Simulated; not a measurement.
Species: the zirconium ion Zr31+. Configuration: [He] 2p5 3s2 (not the ground configuration). Calculated with a radial shooting solver on a logarithmic mesh with Libxc functionals: Dirac Kohn-Sham, exchange-only B88, spin-unpolarised, spherical densities, finite nucleus; open shells are shared between the two j in proportion to 2j + 1; Fermi nuclear charge, rms radius 4.2694 fm.

Normalised radial functions P(r) = r R(r) (large component), r in bohr:

```
   r/bohr * 1s1/2, o 2p3/2 (the largest magnitude, 4.61, reaches the edge; | marks zero, & curves that meet)
  0.00414 o                      *
 0.005179 |o                         *
 0.006428 |o                             *
 0.007978 |o                                  *
 0.009901 | o                                      *
  0.01229 |  o                                          *
  0.01537 |   o                                              *
  0.01908 |     o                                               *
  0.02368 |       o                                              *
  0.02939 |          o                                          *
  0.03648 |             o                                   *
  0.04527 |                 o                         *
  0.05664 |                      o          *
  0.07029 |                        * o
  0.08724 |               *             o
   0.1083 |        *                      o
   0.1344 |   *                         o
   0.1668 |*                        o
   0.2086 *                  o
    0.259 *           o
   0.3214 *     o
   0.3989 * o
    0.495 *o
   0.6144 &
   0.7686 &
    0.954 &
    1.184 &
```

1s1/2: eigenvalue -19883.3 eV, 0 radial nodes, <r> = 0.0370 bohr, 90 % of the charge inside 0.0662 bohr. 2p3/2: eigenvalue -4016.1 eV, 0 radial nodes, <r> = 0.136 bohr, 90 % of the charge inside 0.219 bohr.

Run time: the calculation behind this took 0.05 s of wall time on one thread (processor not recorded).
